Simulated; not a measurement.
Results of a calculation; reference values are marked as such.
Ti III, 20 electrons, occupied as [Ar] 3d2. Level of theory: scalar-relativistic Kohn-Sham, SCAN, spin-polarised, spherical densities, finite nucleus; open shells are filled with parallel spins first; meta-GGA in the generalised Kohn-Sham scheme; Fermi nuclear charge, rms radius 3.5921 fm (a radial shooting solver on a logarithmic mesh with Libxc functionals).

Unscreened Slater integrals over Kohn-Sham orbitals (hartree). They are taken over the spin-up orbitals.

integral,value
"F0(3d,3d)",0.65236
"F2(3d,3d)",0.30042
"F4(3d,3d)",0.18663
"F0(3d,3p)",0.72965
"F2(3d,3p)",0.34237
"G1(3d,3p)",0.42734
"G3(3d,3p)",0.25656
"F0(3d,3s)",0.75092
"G2(3d,3s)",0.32172
"F0(3d,2p)",0.91913
"F2(3d,2p)",0.14859
"G1(3d,2p)",0.10035
"G3(3d,2p)",0.056679
"F0(3p,3p)",0.83460
"F2(3p,3p)",0.41986
"F0(3p,3s)",0.86303
"G1(3p,3s)",0.57451
"F0(3p,2p)",1.1347
"F2(3p,2p)",0.21498
"G0(3p,2p)",0.084079
"G2(3p,2p)",0.086777
"F0(3s,3s)",0.89467
"F0(3s,2p)",1.1890
"G1(3s,2p)",0.094271
"F0(2p,2p)",3.1572
"F2(2p,2p)",1.4805

Derived for the open shells (J is the average intra-shell exchange parameter used in DFT+U). 3d: Racah B = F2/49 - 5 F4/441 = 0.004015 hartree, C = 35 F4/441 = 0.01481 hartree, C/B = 3.69, F4/F2 = 0.621, J = (F2 + F4)/14 = 0.03479 hartree.

Run time: the calculation behind this took 0.23 s of wall time on one thread of Arm Neoverse N1. The host was shared with other jobs, which can slow a run.
